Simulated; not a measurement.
Reactions of C$_{2}$H$_{2}$ClGa (`C#[C][GaH][Cl]`).

Gas-phase electronic energies from the program, PBE0-D4/def2-TZVP geometries. CCSD(T)/CBS adds triple-zeta CCSD(T) − MP2 to the extrapolated MP2 energy (def2 sets, frozen cores). This one scheme is used for every species, atoms too. DFT in def2-TZVPP. B3LYP here is the variant with VWN-RPA as its local correlation; programs differ in this. Open shells (•) are unrestricted, without spin–orbit coupling. Spin–orbit coupling would lower the free atoms: a little for C, Cl; clearly for Ga. Bonds to Ga, Se are less sure, by a few kJ/mol each and by 10 to 20 or more in all where they break to atoms, as the def2 sets lack core-valence functions. Scalar relativity is left out up to krypton. One conformer a species, not always the lowest.

```tsv
reaction	CCSD(T)/CBS(def2) (eV)
`C#[C][GaH][Cl]` + HCl → `[Cl][GaH][Cl]` + `C#C`	-0.82
`C#[C][GaH][Cl]` + CH₄ → `C#[C][GaH][CH3]` + HCl	?
`C#[C][GaH][Cl]` + H₂S → `C#[C][GaH][SH]` + HCl	0.24
`C#[C][GaH][Cl]` + `NCN` → `NC[NH][GaH][Cl]` + `C#C`	-0.20
`C#[C][GaH][Cl]` + CH₃OH → `C#COC` + `[Cl][GaH2]`	1.32
`C#[C][GaH][Cl]` + CH₃SH → `C[S][GaH][Cl]` + `C#C`	?
`C#[C][GaH][Cl]` + `[SiH3][SeH]` → `[SiH3][Se][GaH][Cl]` + `C#C`	?
`C#[C][GaH][Cl]` + `CC(C)=O` → `C#CCC(C)=O` + `[Cl][GaH2]`	0.71
`C#[C][GaH][Cl]` + H₂ → `C#[C][GaH2]` + HCl	1.12
`C#[C][GaH][Cl]` → 2 C• + Cl• + Ga• + 2 H•	22.72
```

Question: Fill in the missing values. (Best estimate.)

Answer: the program gave: `C#[C][GaH][Cl]` + CH₄ → `C#[C][GaH][CH3]` + HCl: +1.40 eV; `C#[C][GaH][Cl]` + CH₃SH → `C[S][GaH][Cl]` + `C#C`: -0.60 eV; `C#[C][GaH][Cl]` + `[SiH3][SeH]` → `[SiH3][Se][GaH][Cl]` + `C#C`: -0.80 eV.

Largest T1 diagnostic: 0.014, for `C#[C][GaH][SH]`.

Wall-clock times of runs on species here (2 to 12 atoms): PBE0-D4/def2-TZVPP single point (21 runs), 0.05 to 8.1 s each on 2 to 4 threads; PBE0-D4/def2-TZVP vibrational analysis (19 runs), 0.15 s to 3.1 min each on 2 to 4 threads, plus one NVIDIA H100 GPU for one of the runs. They ran on various AMD EPYC, Arm Neoverse and Intel Xeon processors (where recorded). Some hosts and some GPUs were shared, so the times are rough. The program was a development build.
